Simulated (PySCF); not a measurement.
PySCF input for Si(GeH3)(OH)3 (GeH₆O₃Si), SMILES O[Si](O)([GeH3])O, PBE/def2-TZVP. The structure is a stationary point at PBE-D3(BJ)/def2-SVP. One conformer was computed; it need not be the lowest.

```python
import numpy as np
from pyscf import gto, scf, dft, lo
from pyscf.data import radii
from pyscf.prop.polarizability import rks as pol

mol = gto.M(
    atom='''
    O    -1.33334585    0.90844062    1.50440208
    Si   -0.89190607    0.11170309    0.10109320
    O    -1.36982309    1.04946768   -1.19502605
    O    -1.66254843   -1.37968759    0.20914803
    Ge    1.45604652   -0.16212580   -0.17291349
    H    -1.52196132    0.31407243    2.25198142
    H    -2.25970170    1.43741625   -1.09983041
    H    -1.42440385   -2.01593998   -0.48778528
    H     2.04788292   -0.94388969    1.03224878
    H     2.19938292    1.19389649   -0.27646286
    H     1.77773663   -0.98713868   -1.45041736
    ''',
    basis='def2-TZVP',
    charge=0,
    spin=0,
    max_memory=1600,
    verbose=4,
)
mf = dft.RKS(mol, xc='pbe').density_fit(auxbasis='def2-universal-jkfit')
mf.grids.level = 3
mf.conv_tol = 1e-10
mf.max_cycle = 100
mf.kernel()
mf.analyze()

# [left out here: the lines that compute and print the populations, bond orders and multipoles]
```

Log of the run:

```
[...]
MO #156 energy= 2.74085639200193   occ= 0
MO #157 energy= 2.76720379158059   occ= 0
MO #158 energy= 2.84666264109224   occ= 0
MO #159 energy= 2.86391065675615   occ= 0
MO #160 energy= 2.87884532843216   occ= 0
MO #161 energy= 2.89695100475485   occ= 0
MO #162 energy= 3.12777166822306   occ= 0
MO #163 energy= 3.3151914972876    occ= 0
MO #164 energy= 3.36380994552312   occ= 0
MO #165 energy= 3.65427770388411   occ= 0
MO #166 energy= 3.70184617768911   occ= 0
MO #167 energy= 3.74702621432691   occ= 0
MO #168 energy= 4.23274911388339   occ= 0
MO #169 energy= 4.23816853067813   occ= 0
MO #170 energy= 4.26733668080218   occ= 0
MO #171 energy= 4.96510982619057   occ= 0
MO #172 energy= 4.98560073683388   occ= 0
MO #173 energy= 4.98663911445576   occ= 0
MO #174 energy= 4.99561178673887   occ= 0
MO #175 energy= 5.00955620758191   occ= 0
MO #176 energy= 5.03225491505241   occ= 0
MO #177 energy= 5.03727823214886   occ= 0
MO #178 energy= 5.05818421046079   occ= 0
MO #179 energy= 5.07201266344699   occ= 0
MO #180 energy= 5.11672065364509   occ= 0
MO #181 energy= 5.1501063162956    occ= 0
MO #182 energy= 5.15164624563273   occ= 0
MO #183 energy= 5.25166855678694   occ= 0
MO #184 energy= 5.26934425062851   occ= 0
MO #185 energy= 5.27665015863307   occ= 0
MO #186 energy= 5.33392752968446   occ= 0
MO #187 energy= 5.35194331061204   occ= 0
MO #188 energy= 5.35762071143227   occ= 0
MO #189 energy= 5.43074339802261   occ= 0
MO #190 energy= 5.98270693855892   occ= 0
MO #191 energy= 5.99842616492145   occ= 0
MO #192 energy= 6.0191994355359    occ= 0
MO #193 energy= 6.20760038928887   occ= 0
MO #194 energy= 6.23671129407225   occ= 0
MO #195 energy= 6.24402546616434   occ= 0
MO #196 energy= 6.27099265635402   occ= 0
MO #197 energy= 6.35801887963784   occ= 0
MO #198 energy= 6.38590778023349   occ= 0
MO #199 energy= 6.40097311708973   occ= 0
MO #200 energy= 6.4342570034554    occ= 0
MO #201 energy= 6.45230858951991   occ= 0
MO #202 energy= 6.47447576146238   occ= 0
MO #203 energy= 6.48477403014257   occ= 0
MO #204 energy= 6.50723417143429   occ= 0
MO #205 energy= 6.58484770934612   occ= 0
MO #206 energy= 6.82474862167918   occ= 0
MO #207 energy= 6.8413511063047    occ= 0
MO #208 energy= 6.8936793687967    occ= 0
MO #209 energy= 6.92002638530766   occ= 0
MO #210 energy= 6.96362275635755   occ= 0
MO #211 energy= 11.3468550706435   occ= 0
MO #212 energy= 43.0572780415686   occ= 0
MO #213 energy= 43.0957039205756   occ= 0
MO #214 energy= 43.1176606741302   occ= 0
 ** Mulliken pop on meta-lowdin orthogonal AOs  **
 ** Mulliken pop  **
pop of  0 O 1s            1.99993
pop of  0 O 2s            1.65328
pop of  0 O 3s            0.00326
pop of  0 O 4s            0.00111
pop of  0 O 5s            0.00011
pop of  0 O 2px           1.83652
pop of  0 O 2py           1.71948
pop of  0 O 2pz           1.48408
pop of  0 O 3px           0.00718
pop of  0 O 3py           0.00321
pop of  0 O 3pz           0.00435
pop of  0 O 4px           0.00021
pop of  0 O 4py           0.00072
pop of  0 O 4pz           0.00076
pop of  0 O 3dxy          0.00248
pop of  0 O 3dyz          0.00467
pop of  0 O 3dz^2         0.00127
pop of  0 O 3dxz          0.00073
pop of  0 O 3dx2-y2       0.00314
pop of  0 O 4dxy          0.00025
pop of  0 O 4dyz          0.00037
pop of  0 O 4dz^2         0.00026
pop of  0 O 4dxz          0.00019
pop of  0 O 4dx2-y2       0.00038
pop of  0 O 4f-3          0.00004
pop of  0 O 4f-2          0.00014
pop of  0 O 4f-1          0.00041
pop of  0 O 4f+0          0.00015
pop of  0 O 4f+1          0.00020
pop of  0 O 4f+2          0.00011
pop of  0 O 4f+3          0.00003
pop of  1 Si 1s           1.99998
pop of  1 Si 2s           1.99959
pop of  1 Si 3s           0.88985
pop of  1 Si 4s           0.00575
pop of  1 Si 5s           0.00052
pop of  1 Si 2px          1.99981
pop of  1 Si 2py          1.99980
pop of  1 Si 2pz          1.99980
pop of  1 Si 3px          0.73382
pop of  1 Si 3py          0.50487
pop of  1 Si 3pz          0.49552
pop of  1 Si 4px          0.01422
pop of  1 Si 4py          0.01011
pop of  1 Si 4pz          0.01004
pop of  1 Si 5px          0.00061
pop of  1 Si 5py          0.00226
pop of  1 Si 5pz          0.00239
pop of  1 Si 6px          0.00008
pop of  1 Si 6py          0.00024
pop of  1 Si 6pz          0.00025
pop of  1 Si 3dxy         0.01083
pop of  1 Si 3dyz         0.01291
pop of  1 Si 3dz^2        0.01613
pop of  1 Si 3dxz         0.01311
pop of  1 Si 3dx2-y2      0.02093
pop of  1 Si 4dxy         0.00299
pop of  1 Si 4dyz         0.00408
pop of  1 Si 4dz^2        0.00352
pop of  1 Si 4dxz         0.00246
pop of  1 Si 4dx2-y2      0.00305
pop of  1 Si 4f-3         0.00077
pop of  1 Si 4f-2         0.00031
pop of  1 Si 4f-1         0.00084
pop of  1 Si 4f+0         0.00131
pop of  1 Si 4f+1         0.00042
pop of  1 Si 4f+2         0.00126
pop of  1 Si 4f+3         0.00074
pop of  2 O 1s            1.99993
pop of  2 O 2s            1.65750
pop of  2 O 3s            0.00372
pop of  2 O 4s            0.00118
pop of  2 O 5s            0.00014
pop of  2 O 2px           1.52872
pop of  2 O 2py           1.73483
pop of  2 O 2pz           1.76906
pop of  2 O 3px           0.00417
pop of  2 O 3py           0.00493
pop of  2 O 3pz           0.00411
pop of  2 O 4px           0.00033
pop of  2 O 4py           0.00060
pop of  2 O 4pz           0.00115
pop of  2 O 3dxy          0.00145
pop of  2 O 3dyz          0.00324
pop of  2 O 3dz^2         0.00316
pop of  2 O 3dxz          0.00234
pop of  2 O 3dx2-y2       0.00179
pop of  2 O 4dxy          0.00013
pop of  2 O 4dyz          0.00048
pop of  2 O 4dz^2         0.00037
pop of  2 O 4dxz          0.00030
pop of  2 O 4dx2-y2       0.00014
pop of  2 O 4f-3          0.00034
pop of  2 O 4f-2          0.00015
pop of  2 O 4f-1          0.00021
pop of  2 O 4f+0          0.00003
pop of  2 O 4f+1          0.00014
pop of  2 O 4f+2          0.00007
pop of  2 O 4f+3          0.00015
pop of  3 O 1s            1.99993
pop of  3 O 2s            1.65879
pop of  3 O 3s            0.00379
pop of  3 O 4s            0.00118
pop of  3 O 5s            0.00014
pop of  3 O 2px           1.82173
pop of  3 O 2py           1.53934
pop of  3 O 2pz           1.67920
pop of  3 O 3px           0.00624
pop of  3 O 3py           0.00448
pop of  3 O 3pz           0.00384
pop of  3 O 4px           0.00046
pop of  3 O 4py           0.00114
pop of  3 O 4pz           0.00031
pop of  3 O 3dxy          0.00258
pop of  3 O 3dyz          0.00263
pop of  3 O 3dz^2         0.00221
pop of  3 O 3dxz          0.00269
pop of  3 O 3dx2-y2       0.00171
pop of  3 O 4dxy          0.00041
pop of  3 O 4dyz          0.00021
pop of  3 O 4dz^2         0.00022
pop of  3 O 4dxz          0.00030
pop of  3 O 4dx2-y2       0.00028
pop of  3 O 4f-3          0.00012
pop of  3 O 4f-2          0.00011
pop of  3 O 4f-1          0.00030
pop of  3 O 4f+0          0.00005
pop of  3 O 4f+1          0.00004
pop of  3 O 4f+2          0.00021
pop of  3 O 4f+3          0.00023
pop of  4 Ge 1s           1.99998
pop of  4 Ge 2s           1.99965
pop of  4 Ge 3s           1.99892
pop of  4 Ge 4s           1.22574
pop of  4 Ge 5s           0.00303
pop of  4 Ge 6s           0.00125
pop of  4 Ge 2px          1.99995
pop of  4 Ge 2py          1.99995
pop of  4 Ge 2pz          1.99995
pop of  4 Ge 3px          1.99981
pop of  4 Ge 3py          1.99982
pop of  4 Ge 3pz          1.99982
pop of  4 Ge 4px          0.96006
pop of  4 Ge 4py          0.89755
pop of  4 Ge 4pz          0.88708
pop of  4 Ge 5px          0.00643
pop of  4 Ge 5py          0.00682
pop of  4 Ge 5pz          0.00696
pop of  4 Ge 6px          0.00032
pop of  4 Ge 6py          0.00014
pop of  4 Ge 6pz          0.00014
pop of  4 Ge 3dxy         1.99864
pop of  4 Ge 3dyz         1.99862
pop of  4 Ge 3dz^2        1.99873
pop of  4 Ge 3dxz         1.99880
pop of  4 Ge 3dx2-y2      1.99882
pop of  4 Ge 4dxy         0.00172
pop of  4 Ge 4dyz         0.00288
pop of  4 Ge 4dz^2        0.00257
pop of  4 Ge 4dxz         0.00103
pop of  4 Ge 4dx2-y2      0.00311
pop of  4 Ge 5dxy         0.00094
pop of  4 Ge 5dyz         0.00098
pop of  4 Ge 5dz^2        0.00136
pop of  4 Ge 5dxz         0.00080
pop of  4 Ge 5dx2-y2      0.00254
pop of  4 Ge 6dxy         0.00087
pop of  4 Ge 6dyz         0.00039
pop of  4 Ge 6dz^2        0.00041
pop of  4 Ge 6dxz         0.00090
pop of  4 Ge 6dx2-y2      0.00030
pop of  4 Ge 4f-3         0.00028
pop of  4 Ge 4f-2         0.00022
pop of  4 Ge 4f-1         0.00086
pop of  4 Ge 4f+0         0.00009
pop of  4 Ge 4f+1         0.00060
pop of  4 Ge 4f+2         0.00014
pop of  4 Ge 4f+3         0.00109
pop of  5 H 1s            0.62914
pop of  5 H 2s            0.00702
pop of  5 H 3s            0.00586
pop of  5 H 2px           0.00161
pop of  5 H 2py           0.00131
pop of  5 H 2pz           0.00079
pop of  6 H 1s            0.63591
pop of  6 H 2s            0.00698
pop of  6 H 3s            0.00584
pop of  6 H 2px           0.00086
pop of  6 H 2py           0.00139
pop of  6 H 2pz           0.00138
pop of  7 H 1s            0.63226
pop of  7 H 2s            0.00666
pop of  7 H 3s            0.00585
pop of  7 H 2px           0.00155
pop of  7 H 2py           0.00097
pop of  7 H 2pz           0.00122
pop of  8 H 1s            1.02859
pop of  8 H 2s            0.00280
pop of  8 H 3s            0.00043
pop of  8 H 2px           0.00032
pop of  8 H 2py           0.00047
pop of  8 H 2pz           0.00107
pop of  9 H 1s            1.01651
pop of  9 H 2s            0.00322
pop of  9 H 3s            0.00041
pop of  9 H 2px           0.00043
pop of  9 H 2py           0.00138
pop of  9 H 2pz           0.00005
pop of  10 H 1s           1.02759
pop of  10 H 2s           0.00277
pop of  10 H 3s           0.00045
pop of  10 H 2px          0.00014
pop of  10 H 2py          0.00050
pop of  10 H 2pz          0.00120
 [note: PySCF takes these on meta-Lowdin orbitals]
 ** Mulliken atomic charges  **
charge of    0O =     -0.72904
charge of    1Si =      1.23479
charge of    2O =     -0.72488
charge of    3O =     -0.73488
charge of    4Ge =     -0.01106
charge of    5H =      0.35426
charge of    6H =      0.34763
charge of    7H =      0.35150
charge of    8H =     -0.03368
charge of    9H =     -0.02199
charge of   10H =     -0.03265
Dipole moment(X, Y, Z, Debye): -0.96499, -1.16693,  0.16333
Mulliken charges [-4.746e-01  5.529e-01 -4.727e-01 -4.718e-01 -1.002e-01  3.197e-01
  3.182e-01  3.149e-01  2.100e-03  1.130e-02  3.000e-04] spin [0. 0. 0. 0. 0. 0. 0. 0. 0. 0. 0.]
lowdin charges [-0.1042 -0.3029 -0.1031 -0.1169  0.2199  0.185   0.1827  0.18   -0.0482
 -0.0437 -0.0486] spin [0. 0. 0. 0. 0. 0. 0. 0. 0. 0. 0.]
meta_lowdin charges [-0.729   1.2348 -0.7249 -0.7349 -0.0111  0.3543  0.3476  0.3515 -0.0337
 -0.022  -0.0327] spin [0. 0. 0. 0. 0. 0. 0. 0. 0. 0. 0.]
IAO charges [-0.7767  1.3369 -0.7692 -0.7805  0.0504  0.3718  0.364   0.3689 -0.0599
 -0.0471 -0.0587] spin [0. 0. 0. 0. 0. 0. 0. 0. 0. 0. 0.]
bond order O1-Si2: Mayer 1.229, Wiberg (Lowdin) 1.654
bond order Si2-O3: Mayer 1.268, Wiberg (Lowdin) 1.679
bond order Si2-O4: Mayer 1.205, Wiberg (Lowdin) 1.643
bond order Si2-Ge5: Mayer 0.876, Wiberg (Lowdin) 1.078
bond order O1-H6: Mayer 0.872, Wiberg (Lowdin) 1.008
bond order Si2-H6: Mayer 0.033, Wiberg (Lowdin) 0.109
bond order Si2-H7: Mayer 0.034, Wiberg (Lowdin) 0.111
bond order O3-H7: Mayer 0.872, Wiberg (Lowdin) 1.003
bond order Si2-H8: Mayer 0.031, Wiberg (Lowdin) 0.108
bond order O4-H8: Mayer 0.877, Wiberg (Lowdin) 1.013
bond order Ge5-H9: Mayer 0.933, Wiberg (Lowdin) 0.955
bond order Ge5-H10: Mayer 0.929, Wiberg (Lowdin) 0.956
bond order Ge5-H11: Mayer 0.927, Wiberg (Lowdin) 0.954
dipole / D [-0.965  -1.1669  0.1633] traceless quadrupole (Buckingham) / D A [[ 0.0802 -1.4624  1.6032]
 [-1.4624 -0.7526  1.0643]
 [ 1.6032  1.0643  0.6724]]
ESP charges [-0.6471  0.8075 -0.6482 -0.6898 -0.0986  0.4315  0.4299  0.4208 -0.022
  0.0235 -0.0075]
Isotropic polarizability 71.2983519194
Polarizability anisotropy 15.5658160647
```

Self-consistency was reached.
